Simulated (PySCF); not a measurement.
Species: C₃H₁₁GaOSi.
SMILES: `[Si](C)(C)(C)[O][GaH2]`

Theory: TDDFT CAM-B3LYP/def2-SVPD, vertical, gas phase, core orbitals frozen in the response in PySCF. Geometry: PBE0-D3(BJ)/def2-SVP; no solvent, vibrations or thermal averaging. Relativistic effects, spin–orbit coupling among them, are left out although an element past zinc is present.

Computed states:

```csv
state,E (eV),f
S1,5.20,0.0002
S2,6.39,0.108
S3,6.64,0.0004
S4,6.96,0.032
S5,7.38,0.066
S6,7.44,0.046
S7,7.82,0.042
S8,7.84,0.017
S9,7.91,0.026
S10,7.94,0.159
```

Each state is given a Gaussian of 0.5 eV full width at half maximum, with ε(max) = 2.175×10⁸ f / Δν̃ (Δν̃ the width in cm⁻¹). The cross-section is σ = 3.8235×10⁻²¹ ε cm², given in Mb (10⁻¹⁸ cm²). The width is an assumption, not a result. The curve ends short of the highest state used, and states not computed would add to its high-energy end.

Problem. Give the broadened spectrum and its maxima.

Solution. 
```
E (eV)  σ (Mb)
  4.45    0.00
  4.50    0.00
  4.55    0.00
  4.60    0.00
  4.66    0.00
  4.71    0.00
  4.76    0.00
  4.81    0.01
  4.87    0.01
  4.92    0.02
  4.97    0.02
  5.02    0.02
  5.08    0.03
  5.13    0.03
  5.18    0.03
  5.23    0.03
  5.29    0.03
  5.34    0.03
  5.39    0.02
  5.45    0.02
  5.50    0.02
  5.55    0.02
  5.60    0.03
  5.66    0.06
  5.71    0.13
  5.76    0.26
  5.81    0.51
  5.87    1.06
  5.92    1.84
  5.97    3.03
  6.02    4.72
  6.08    7.46
  6.13   10.28
  6.18   13.40
  6.24   17.13
  6.29   19.80
  6.34   21.66
  6.39   22.46
  6.45   21.91
  6.50   20.34
  6.55   18.10
  6.60   15.58
  6.66   12.74
  6.71   10.87
  6.76    9.60
  6.81    8.95
  6.87    8.87
  6.92    9.27
  6.97   10.02
  7.03   11.38
  7.08   12.92
  7.13   14.86
  7.18   17.14
  7.24   20.13
  7.29   22.57
  7.34   24.72
```

Maxima: 239 nm (5.19 eV), ε about 9.2, made up of S1 (100%); 194 nm (6.40 eV), ε about 5900, made up of S2 (99%) (ε in L mol⁻¹ cm⁻¹; maxima over ε = 5, shares over 10%). At its high-energy end, 7.34 eV, the curve is still rising (ε about 6500, from S5 and S6).

Problem. What would ε be at 6.40 eV, the highest of these maxima, with half the width (0.25 eV)?

Solution. About 11600 L mol⁻¹ cm⁻¹ against 5880, a factor of about 1.98; a lone state at its own centre would give exactly 2.

Problem. Coming from long wavelengths, where does ε first pass 100 L mol⁻¹ cm⁻¹?

Solution. At about 214 nm (5.79 eV), 0.59 eV above S1.

Problem. On this curve, what absorbance would a 10⁻⁴ mol/L sample give at 248 nm over a 1 cm path?

Solution. 248 nm is 4.999 eV, where ε is about 6 L mol⁻¹ cm⁻¹, so A = ε c l ≈ 0.0006 (Beer–Lambert, with the gas-phase spectrum and the assumed width).

All these states lie below the vertical ionisation energy of 9.58 eV (ΔSCF).

Time and hardware: the TDDFT CAM-B3LYP/def2-SVPD run behind this (17 atoms in its input) took 6.8 min of wall time on one thread (processor not recorded).
